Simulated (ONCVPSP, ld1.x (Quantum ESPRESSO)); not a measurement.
Pseudopotentials across the periodic table

Generated with ld1.x 7.5 (TM, RRKJ, ultrasoft, PAW), atompaw 4.2 or ONCVPSP 4.0.1. The cutoff is in Ry: for ld1.x and atompaw files where the sum of valence levels is converged to 10 mRy in a Bessel basis, for ONCV files where the hardest occupied wave has 1 mHa per electron of residual kinetic energy. The error is the largest all-electron minus pseudo excitation energy over each file’s own four to seven test configurations (ionisations up to +4, promotions, holes and added fractions of an electron), all of which were solved. The labels leave out finer settings (local radius, basis sizes, second energies), which also bear on the numbers. Spin-polarised tests are not counted. The rows are a selection from randomly drawn settings: files with unsolved tests, undetermined cutoffs or missed reference levels are left out.

| element | potential | cutoff (Ry) | largest error (meV) | bound ghosts |
| --- | --- | --- | --- | --- |
| F | ONCV, revPBE, scalar-relativistic, rc 0.85/1.65 (sp), local s, core correction no, reference 2s1.75 2p5.25, qcut 7.5/9.4, projectors 0/2 | 181 | +615 | none |
| Cl | ONCV, LDA (Perdew-Wang 92), non-relativistic, rc 1.05/1.00/1.00 (spd), local p, core correction yes, reference 3s1.5 3p5.5, qcut 6.4/9.8/11.4, projectors 1/0/2 | 161 | +12 | none |
| Ni | TM, PBE, scalar-relativistic, rc 1.25/0.85/0.85/1.00 (spdf), local smoothed, core correction yes, reference 3s2 3p6 3d7 4s0 4p0 | 260 | -158 | none |
| Ge | ONCV, PW91, scalar-relativistic, rc 0.95/1.30/0.95 (spd), local smoothed, core correction no, reference 3s2 3p6 3d10 4s2 4p1, qcut 16.8/11.4/17.8, projectors 3/2/2 | 240 | +27 | none |
| Cs | ONCV, PBEsol, scalar-relativistic, rc 1.90/2.35/2.40 (spd), local smoothed, core correction yes, reference 5s2 5p6, qcut 4.1/3.9/3.8, projectors 2/2/2 | 50 | +0.8 | none |
| Cs | ONCV, LDA (Perdew-Wang 92), fully relativistic, rc 3.00/3.70/3.90 (spd), local smoothed, core correction yes, reference 5s2 5p6 6s0.75 6p0.25, qcut 3.3/4/2.4, projectors 2/2/1 | 9 | -19 | none |
| Fr | ONCV, LDA (Perdew-Wang 92), scalar-relativistic, rc 3.30/3.70/3.30 (spd), local d, core correction yes, reference 6s2 6p6 7s1, qcut 4.1/3.8/2.4, projectors 2/2/0 | 8 | -238 | none |

Question: Fill in the row for I: ONCV, PBEsol, scalar-relativistic, rc 1.70/1.90 (sp), local smoothed, core correction yes, reference 5s1.5 5p5.5, qcut 3.1/5.2, projectors 2/2.

Answer: cutoff 47 Ry, largest error -19 meV, bound ghosts: none.

Question: Fill in the row for Sr: ONCV, PBEsol, scalar-relativistic, rc 2.35/2.50/2.35 (spd), local smoothed, core correction yes, reference 4s2 4p6 5s1.75 5p0.25, qcut 5.1/5.1/4.5, projectors 2/2/1.

Answer: cutoff 16 Ry, largest error -2.7 meV, bound ghosts: none.

Question: Fill in the row for Sb: ONCV, LDA (Perdew-Wang 92), scalar-relativistic, rc 1.40/1.55/1.30 (spd), local smoothed, core correction no, reference 4s2 4p6 4d10 5s1 5p4, qcut 10.9/9.8/9.8, projectors 3/2/2.

Answer: cutoff 83 Ry, largest error -245 meV, bound ghosts: none.

Timing: 10 timed runs behind this took 1.3 to 6.7 s of wall time each (median 4.4 s), on one thread (processor not recorded).
